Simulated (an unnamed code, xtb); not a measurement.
One start, two levels: Al(Me)2(OSiH3) (intended: SMILES [CH3][Al]([CH3])[O][SiH3]), torsions set: C2-Al1-C6-H7 = 90 deg, C6-Al1-C2-H3 = 120 deg.

```xyz
14

Al    -0.3884     0.3505     0.2536
C     -1.7437     1.2911    -0.8637
H     -1.2833     1.9215    -1.6316
H     -2.3830     1.9407    -0.2620
H     -2.3946     0.5905    -1.3956
C     -0.1262     0.4897     2.2245
H     -0.7286    -0.2567     2.7518
H     -0.4121     1.4677     2.6192
H      0.9147     0.3380     2.5190
O      0.6757    -0.6864    -0.5487
Si     1.7508    -1.6658    -1.2723
H      2.5527    -2.2922    -0.2173
H      2.5740    -0.8272    -2.1468
H      0.9920    -2.6610    -2.0301
```
Charge 0, spin multiplicity 1.

With GFN2-xTB as run in xtb the first stationary point (not proven a minimum (small imaginary modes left: 11i cm⁻¹)) lies 0.18 kcal/mol below the start; the intended bonds are there; point group C1.

Q: What does B3LYP (VWN5)/def2-TZVP, restricted (unnamed code) give from the same start?

A: The same connectivity: the first stationary point (very flat minimum (lowest mode 13 cm⁻¹; its symmetry is not resolved)) lies 1.92 kcal/mol below the start; the intended bonds are there; point group C1.
Bond lengths (Å): Al1–C2 1.954, Al1–C6 1.954, Al1–O10 1.699, C2–H3 1.095, C2–H4 1.093, C2–H5 1.094, C6–H7 1.096, C6–H8 1.094, C6–H9 1.092, O10–Si11 1.624, Si11–H12 1.485, Si11–H13 1.485, Si11–H14 1.485; angles (°): C2–Al1–C6 124.4, C2–Al1–O10 117.3, C6–Al1–O10 118.4, Al1–C2–H3 110.7, Al1–C2–H4 112.7, Al1–C2–H5 111.4, H3–C2–H4 107.3, H3–C2–H5 106.4, H4–C2–H5 108.0, Al1–C6–H7 110.6, Al1–C6–H8 111.6, Al1–C6–H9 112.6, H7–C6–H8 106.3, H7–C6–H9 107.3 (the first ones only).  Bonds are judged by distance (1.2 times the sum of covalent radii, 1.32 for bridging hydrogen, 1.5 where pieces are held stiffly; atoms across a flat four-ring of two O, N, S or halogen bridges, and doubly bridged s-block atoms, are not joined).
